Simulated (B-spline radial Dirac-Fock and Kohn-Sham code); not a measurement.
# How the binding energies of U⁶⁵⁺ add up

System: the U⁶⁵⁺ ion, [Ar] 3d9; nuclear rms radius 5.8571 fm (A = 238).

Method: ΔSCF Dirac-Fock with Breit, self-energy and vacuum polarisation, finite nucleus, configuration average. Computed with a B-spline atomic structure program. The model has no electron correlation. Energies are counted from the vacuum level.

All terms are in eV, carry their sign (relaxation lowers the binding energy) and add up to the binding energy; ⟨r⟩ is the mean radius of the orbital in the initial state.

```
subshell  −ε (Koopmans)  relaxation    Breit      QED  binding energy  ⟨r⟩ (bohr)
      1s       120792.9      -56.16  -476.94  -256.57        120003.2       0.014
      2s        26170.3      -19.24   -60.49   -42.90         26047.6       0.056
   2p1/2        25387.6      -23.98   -99.27    -3.62         25260.8       0.046
   2p3/2        21528.6      -19.06   -53.33    -5.84         21450.4       0.056
      3s         9564.3       -2.92   -13.91   -10.75          9536.7       0.144
   3p1/2         9223.0       -3.67   -22.49    -1.37          9195.5       0.135
   3p3/2         8272.5       -2.67   -11.78    -1.82          8256.2       0.151
      3d         7652.8       -3.75    -8.56     0.21          7640.7       0.135
```

For the deepest level, K (1s), the Breit terms make up -0.397 % of the binding energy, QED -0.214 % and orbital relaxation -0.047 %.

Spin-orbit splittings: 2p 3810.4 eV, 3p 939.3 eV.

Going to the tabulated ground configuration of the next ion removes an electron from M4,5 (3d), computed at 7640.7 eV. NIST lists 7550 ± 30 eV as the ionisation energy of this species (theoretical), -90.72 eV from the computed value. Where a p, d or f shell is open in either ion the computed value averages over both j values and all terms, while the table refers to the lowest levels; that difference holds spin-orbit splitting (largest in heavy or highly charged ions), term energies where several electrons share open shells, and correlation, and it can reach 10 % or more.
